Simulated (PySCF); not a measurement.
**Rotational lines of AtI**

Lines J+1 ← J of the vibrational ground state, computed from RHF-CCSD(T) constants of AtI, ¹Σ⁺ (singlet), closed shell (At def2-TZVPP with ECP60, I def2-TZVPP with ECP28; scalar-relativistic core potentials (PySCF 2.14); masses 209.9871 and 126.9045 u), in MHz:

| J | ν (MHz) |
| --- | --- |
| 5 | 9969.9 |
| 6 | 11631.5 |
| 7 | 13293.1 |
| 8 | 14954.7 |
| 9 | 16616.3 |

(1) Find B0 and the effective bond length r0; with αe = 6.91e-05 cm⁻¹, find Re.

Correlated steps freeze 8 core orbitals. These are scalar-relativistic numbers at best; spin–orbit coupling would shift them, the dissociation energy most. Where the molecule has an RHF reference, its open-shell atoms are computed with UHF.

Results:

(1) ν = 2B0(J+1) − 4D(J+1)³ gives B0 = 0.027713 cm⁻¹. With the reduced mass μred = 79.101 u, r0 = √(16.8576/(μred·B0)) (u, cm⁻¹, Å) = 2.7731 Å. Be = B0 + αe/2 = 0.027748 cm⁻¹ gives Re = 2.771 Å.
